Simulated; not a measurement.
Consider the ligand exchange at the Si–O bond: `C[SiH](O)O[SiH3]` + `OBCO` → `OCBO[SiH3]` + `C[SiH](O)O`.

Gas-phase electronic energies from the program, PBE0-D4/def2-TZVP geometries. CCSD(T)/CBS is the MP2 limit (def2-TZVPP, def2-QZVPP) plus CCSD(T) − MP2 in def2-TZVPP, frozen cores. DFT in def2-TZVPP. B3LYP here is the variant with VWN-RPA as its local correlation; programs differ in this. Each species was taken in one conformer, which may not be the lowest.

| level | ΔE (kJ/mol) | difference from CCSD(T)/CBS |
| --- | --- | --- |
| PBE0-D4 | 29.7 | 2.0 |
| ωB97X-V | 27.9 | 0.2 |
| ωB97M-V | 28.2 | 0.5 |
| PBE | 27.7 | 0.0 |
| r2SCAN | 29.5 | 1.8 |
| PBE0 | 27.9 | 0.2 |
| B3LYP | 26.3 | -1.4 |
| MP2/def2-TZVPP | 27.5 | -0.2 |
| SCS-MP2/def2-TZVPP | 26.4 | -1.3 |
| CCSD/def2-TZVPP | 27.0 | -0.7 |
| CCSD(T)/def2-TZVPP | 27.5 | -0.2 |
| MP2/def2-QZVPP | 27.7 | 0.0 |
| SCS-MP2/def2-QZVPP | 26.7 | -1.0 |
| HF/CBS(def2) | 24.8 | -2.9 |
| MP2/CBS(def2) | 27.6 | -0.1 |
| CCSD/CBS(def2) | 27.1 | -0.6 |
| CCSD(T)/CBS | 27.7 | 0 |

Largest T1 diagnostic among the species: 0.012.

In def2-TZVPP, CCSD(T) changes the Hartree–Fock value by +3.3 kJ/mol (the triples alone add +0.6 kJ/mol) and MP2 changes it by +3.3 kJ/mol. The D4 term adds +3.2 kJ/mol with B3LYP and +1.8 kJ/mol with PBE0; it sums over pairs of atoms, weighted by their polarisabilities, and B3LYP, whose exchange is more repulsive, gets the larger term.

CCSD(T)/CBS has its own doubt, a few kJ/mol and more with outer-core shells, so smaller differences from it don't rank the levels.

Wall times of runs on species here (9 to 13 atoms): PBE0-D4/def2-TZVPP single point (4 runs), 1.9 to 4.1 s each; wB97X-V/def2-TZVPP single point (4 runs), 5.5 to 11 s each; PBE0-D4/def2-TZVP relaxation (4 runs), 21 to 49 s each; CCSD(T)/def2-TZVPP single point (4 runs), 39 s to 4.8 min each. They ran on 2 to 4 threads of Arm Neoverse V1 or Arm Neoverse V2 (where recorded). Some hosts were shared with other jobs. The program was a development build.
